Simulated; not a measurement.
Molecule: CH2NO, net charge 1, singlet state. SMILES: [NH2+]=C=O
Geometry from a B3LYP-D3(BJ)/def2-TZVP optimisation:
```xyz
5

N     -1.0662     0.2609     0.2152
C      0.1427    -0.0349    -0.0288
O      1.2156    -0.2974    -0.2454
H     -1.6361    -0.3425     0.8095
H     -1.4816     1.1053    -0.1801
```
Charge +1, spin multiplicity 1.

Wanted: vertical triplet-singlet gap, E(triplet) - E(singlet), in eV. Set-up: dispersion terms only where a functional's name holds one; spin-orbit terms left out; UHF or UKS for open shells; 6-31G* and kin with 6d, 5d where marked; each state is the SCF solution reached for its charge and spin; non-relativistic. First-principles rows: single points at B3LYP-D3(BJ) geometries. Levels can end on unlike triplets.

```csv
species,coefficient,"E at B3LYP/6-31G*, Eh","E at B3LYP/def2-TZVPD, Eh"
"charge 1, triplet",+1,-168.74703,-168.82618
"charge 1, singlet",-1,-168.96444,-169.04286
```

 1 Eh = 27.2114 eV.

Task: Work the quantity out at each level.

Result: 
- B3LYP/6-31G*: the sum of coefficient times E is 0.21741 Eh, or 5.916 eV. Result: 5.92 eV.
- B3LYP/def2-TZVPD: the sum of coefficient times E is 0.21668 Eh, or 5.896 eV. Result: 5.90 eV.
